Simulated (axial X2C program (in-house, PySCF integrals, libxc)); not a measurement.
Spin–orbit effects down a group: molecules with At (ions), CCSD

All values come from calculations with an in-house all-electron X2C program for linear molecules (integrals from PySCF), spin-free (one-electron X2C) or two-component (2c: spin–orbit coupling with atomic mean-field Coulomb and Gaunt terms, which also bring small scalar terms), in Dyall basis sets with cores contracted in-house; open shells are unrestricted.

Basis sets: At dyall-acv3z, H dyall-av3z, Li dyall-av3z, Na dyall-av3z. Frozen shells (counts by l): HAt⁻ At 5s4p3d1f, H none, 9 electrons correlated; LiAt⁻ At 5s4p3d1f, Li 1s, 9 electrons correlated; NaAt⁻ At 5s4p3d1f, Na 2s1p, 9 electrons correlated. Coupled cluster in natural virtuals with an MP2 remainder. Where the outer core of a metal is frozen, bonds come out longer and ionisation energies lower.

```csv
molecule,spin-free state,Re (Å),ωe (cm⁻¹),De (eV),2c state,Re 2c (Å),ωe 2c (cm⁻¹),De 2c (eV)
HAt⁻,"M_S = 1/2, Λ = 0",2.329,593.5,0.26,Ω = 1/2,2.320,624.5,0.32
LiAt⁻,"M_S = 1/2, Λ = 0",2.681,326.8,1.18,Ω = 1/2,2.700,315.5,1.15
NaAt⁻,"M_S = 1/2, Λ = 0",3.044,157.8,0.89,Ω = 1/2,3.065,152.9,0.87
```

Fragments in 2c: At- + H, At- + Li, At- + Na. Each entry is the lowest single determinant of a limited PBE0 search at one distance. De goes to single-determinant-based atoms at the same level (for ions the charge split of lowest energy) and is withheld (n/a) where an atom does not fit its ground term or J level. Main or longest-lived isotopes.

Timing: 6 timed runs behind this (inputs of 2 atoms) needed 20 to 51 s of wall time each (median 34 s), on one thread of Arm Neoverse V1. The hosts were shared with other jobs, which can slow a run.
